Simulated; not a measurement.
Species: HBOCl, charge 0, doublet. HBOCl (SMILES [O]BCl, doublet).
B3LYP-D3(BJ)/def2-TZVP minimum from the program:
```xyz
4

B     -0.5604    -0.5410    -0.1875
H     -1.7075    -0.7935     0.0682
Cl     0.2549     0.8449     0.5331
O      0.0222    -1.3581    -1.0243
```
Charge 0, spin multiplicity 2.

Quantity: enthalpy of formation at 298 K (by atomisation, with harmonic B3LYP-D3(BJ) thermal terms and the atoms' measured values of the G2/97 table; no spin-orbit terms), in kJ/mol. Radicals and triplets start from unrestricted determinants; spin-orbit coupling is neglected. Cores are frozen in correlated methods. Rows without X2C or -DK are non-relativistic. CBS(X,Y): correlation extrapolated as X^-3, Hartree-Fock from the larger set (Q,5: extrapolated as (X+1)exp(-9√X)). A bracket is a step between two methods taken in the basis named. The functionals are non-relativistic, so their misses hold any scalar relativity. Double hybrids freeze cores in their MP2 part. 'core' is core correlation in cc-pwCVTZ (1s frozen past Ne), 'X2C' scalar relativity in cc-pVTZ-DK, both at CCSD(T). For partners of very few electrons the exact lower level stands in for a higher one.

```
level                                                                                 program  enthalpy of formation at 298 K (kJ/mol)  difference against the last row
------------------------------------------------------------------------------------  -------  ---------------------------------------  -------------------------------
PBE/def2-TZVPD                                                                        unnamed                                   -269.9                            -64.6
r2SCAN/def2-TZVPD                                                                     unnamed                                   -247.8                            -42.5
PBE0/def2-TZVPD                                                                       unnamed                                   -221.9                            -16.6
CAM-B3LYP/def2-TZVPD                                                                  unnamed                                   -216.1                            -10.8
wB97X-V/def2-TZVPD                                                                    unnamed                                   -213.3                             -8.0
B2GP-PLYP/def2-TZVPD                                                                  unnamed                                   -189.8                             15.5
MP2/cc-pV(5+d)Z                                                                       unnamed                                   -225.2                            -19.9
CCSD/cc-pV(Q+d)Z                                                                      unnamed                                   -153.5                             51.8
CCSD(T)/cc-pV(T+d)Z                                                                   unnamed                                   -158.8                             46.5
CCSD(T)/cc-pV(Q+d)Z                                                                   unnamed                                   -181.7                             23.6
CCSD(T)/CBS(cc-pV(T+d)Z,cc-pV(Q+d)Z) + core + X2C                                     unnamed                                   -202.5                              2.8
CCSDT(Q)/cc-pV(D+d)Z                                                                  unnamed                                    -95.3                            110.0
CCSD(T)/CBS(cc-pV(Q+d)Z,cc-pV(5+d)Z) + [CCSDT(Q) - CCSD(T)]/cc-pV(D+d)Z + core + X2C  unnamed                                   -205.3                              0.0
```
